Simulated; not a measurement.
Task: Isoelectronic series with 18 electrons, each ion in its NIST ground configuration. Calculated with a radial shooting solver on a logarithmic mesh with Libxc functionals: Dirac Kohn-Sham, PBE, spin-unpolarised, spherical densities, finite nucleus; Fermi nuclear charge, rms radius of each element as measured or else 0.836 A^(1/3) + 0.57 fm. Total energies (hartree) and mean radii <r> (bohr) (* marks an orbital that is empty in some or all of the ions):

ion    configuration  E (hartree)  4s1/2*  3d5/2*  3d3/2*   3p3/2   3p1/2
Dy48+           [Ar]  -10027.3640  0.4111  0.1895  0.1862  0.2157  0.2052
Tm51+           [Ar]  -11073.4898  0.3879  0.1795  0.1761  0.2045  0.1935
Hf54+           [Ar]  -12181.9160  0.3668  0.1706  0.1670  0.1943  0.1828
Re57+           [Ar]  -13355.1661  0.3476  0.1625  0.1587  0.1850  0.1730
Pt60+           [Ar]  -14595.8513  0.3300  0.1551  0.1512  0.1765  0.1640
Tl63+           [Ar]  -15907.0327  0.3138  0.1483  0.1443  0.1687  0.1556
Po66+           [Ar]  -17292.0384  0.2988  0.1421  0.1379  0.1615  0.1479
Fr69+           [Ar]  -18754.6333  0.2849  0.1364  0.1321  0.1549  0.1406
Np75+           [Ar]  -21931.8078  0.2597  0.1262  0.1216  0.1429  0.1275
Cm78+           [Ar]  -23656.6512  0.2483  0.1216  0.1168  0.1376  0.1214
Es81+           [Ar]  -25481.2347  0.2375  0.1173  0.1124  0.1326  0.1157
No84+           [Ar]  -27412.9364  0.2273  0.1134  0.1083  0.1278  0.1103
Db87+           [Ar]  -29460.6114  0.2176  0.1096  0.1044  0.1234  0.1050
Hs90+           [Ar]  -31635.9630  0.2083  0.1061  0.1008  0.1192  0.1000

Estimate the row of Th72+ ([Ar]).

Result: E (hartree) -20299.3821; 4s1/2* 0.2719; 3d5/2* 0.1311; 3d3/2* 0.1266; 3p3/2 0.1487; 3p1/2 0.1338.

Run times: 15 timed runs behind this took 0.06 s of wall time each, on one thread (processor not recorded).
